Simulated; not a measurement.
Polarisability of the xenon ion Xe8+, [Kr] 4d10, at imaginary frequency. Method: scalar-relativistic Kohn-Sham, PBE, spin-unpolarised, spherical densities, finite nucleus; Fermi nuclear charge, rms radius 4.7859 fm; computed with a radial shooting solver on a logarithmic mesh with Libxc functionals. Response by self-consistent Sternheimer equations with the Hartree and adiabatic LDA kernel, the relativistic mass of each level held fixed and spin-orbit coupling left out.

w (hartree)  alpha1(iw) (bohr^3)  alpha2(iw) (bohr^5)
0.00266                   0.8541               0.8944
0.0143                    0.8541               0.8944
0.0360                    0.8540               0.8943
0.0697                    0.8538               0.8940
0.118                     0.8532               0.8932
0.186                     0.8519               0.8914
0.280                     0.8491               0.8876
0.413                     0.8432               0.8799
0.605                     0.8312               0.8645
0.892                     0.8061               0.8339
1.35                      0.7534               0.7756
2.12                      0.6458               0.6725
3.59                      0.4548               0.5087
6.94                      0.2166               0.2822
17.5                     0.05608              0.07443

Static values: alpha1 = 0.8541 bohr^3 (0.1266 angstrom^3; uncoupled 1.255), alpha2 = 0.8944 bohr^5, alpha3 = 1.517 bohr^7. C6 = 2.146, C8 = 11.71, triple-dipole C9 = 1.335 atomic units. One-pole (London) frequency 4 C6 / (3 alpha1^2) = 3.923 hartree, against 6.168 for minus the highest occupied eigenvalue.

Cost: the run behind this took 0.44 s of wall time on one thread (processor not recorded).
